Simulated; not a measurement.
Saddle point of CH₈OSi₂, closed shell (Si₂H₄ ([SiH][SiH3]) + CH₄O ([CH3][OH]) → CH₈OSi₂ ([CH3][O][SiH2][SiH3]); bonds formed: Si1–H3; dative contacts that become bonds: Si1–O4; bonds broken: H3–O4), PBE0-D4/def2-TZVP structure:

```json
{"atom": "Si1", "x (Å)": "-1.4105", "y (Å)": "-0.4133", "z (Å)": "0.1958"}
{"atom": "Si2", "x (Å)": "0.4431", "y (Å)": "-1.8220", "z (Å)": "-0.1414"}
{"atom": "H3", "x (Å)": "-1.6761", "y (Å)": "1.0845", "z (Å)": "-0.3853"}
{"atom": "O4", "x (Å)": "-0.7775", "y (Å)": "1.3409", "z (Å)": "0.4622"}
{"atom": "C5", "x (Å)": "0.4562", "y (Å)": "1.7019", "z (Å)": "-0.1385"}
{"atom": "H6", "x (Å)": "-1.8719", "y (Å)": "-0.7700", "z (Å)": "1.5766"}
{"atom": "H7", "x (Å)": "1.1768", "y (Å)": "-1.4824", "z (Å)": "-1.3917"}
{"atom": "H8", "x (Å)": "1.4264", "y (Å)": "-1.8324", "z (Å)": "0.9800"}
{"atom": "H9", "x (Å)": "-0.1053", "y (Å)": "-3.1996", "z (Å)": "-0.2880"}
{"atom": "H10", "x (Å)": "1.2751", "y (Å)": "1.2282", "z (Å)": "0.4102"}
{"atom": "H11", "x (Å)": "0.4996", "y (Å)": "1.3777", "z (Å)": "-1.1851"}
{"atom": "H12", "x (Å)": "0.5641", "y (Å)": "2.7865", "z (Å)": "-0.0946"}
```

Energies are electronic, without zero-point energy. Barriers and step energies count from the start structure reached by relaxing down the imaginary mode; all methods use the PBE0-D4 structures, on which another method's saddle can fall below an end. Basis: def2-TZVPP, with def2-QZVPP for the basis limit; cores frozen in the correlated methods. B3LYP uses VWN-RPA correlation. Extrapolation: Hartree–Fock as exp(−7.88 √X), correlation as X^−2.97.

| method | barrier (kJ/mol) | step energy (kJ/mol) |
| --- | --- | --- |
| SPW92 | 60.0 | -199.7 |
| PBE-D4 | 70.4 | -202.7 |
| BLYP-D4 | 79.6 | -208.0 |
| r2SCAN-D4 | 73.9 | -225.3 |
| B97M-V | 92.2 | -213.7 |
| PBE0-D4 | 90.6 | -214.0 |
| B3LYP-D4 | ? | -217.8 |
| r2SCAN0-D4 | 92.3 | -228.3 |
| BHLYP-D4 | 118.0 | -230.8 |
| CAM-B3LYP-D4 | 99.6 | -226.4 |
| wB97X-V | 99.2 | -228.2 |
| wB97M-V | 105.0 | -210.9 |
| B2PLYP | ? | -225.9 |
| PBE-QIDH | 97.4 | -227.7 |
| RPA on PBE | 96.5 | -213.5 |
| HF | ? | -249.1 |
| MP2 | 89.4 | -229.7 |
| CCSD | 112.5 | -222.5 |
| CCSD(T) | 100.4 | -218.4 |

**Question.** Fill in the withheld barriers. (An estimate is asked for; the value comes from the calculation.)

**Answer.** By the calculation: B2PLYP 92.3; B3LYP-D4 94.5; HF 155.3 kJ/mol. Each is the energy of the saddle less that of the start structure, by the same method.

For comparison, the barrier by CCSD(T) at an estimated basis limit (MP2 extrapolated from triple and quadruple zeta, plus CCSD(T) − MP2 in triple zeta) is 97.9 kJ/mol.

The T1 diagnostic stays at or below 0.016. The restricted Hartree–Fock reference is unstable towards an unrestricted one at one or more of these structures.

Losses and insertions of silylenes and their heavier kin drive the gas-phase chemistry of silicon and germanium vapour deposition.

Labels in which every atom is bracketed show which atoms are joined, not bond orders.

For scale, one of the runs: CCSD(T)/def2-TZVPP, 258 basis functions (an equivalent command: `dft run in.yaml --threads 4`). Hardware: 4 CPU threads, shared host. Wall time 100 s; peak host memory 5.6 GiB.
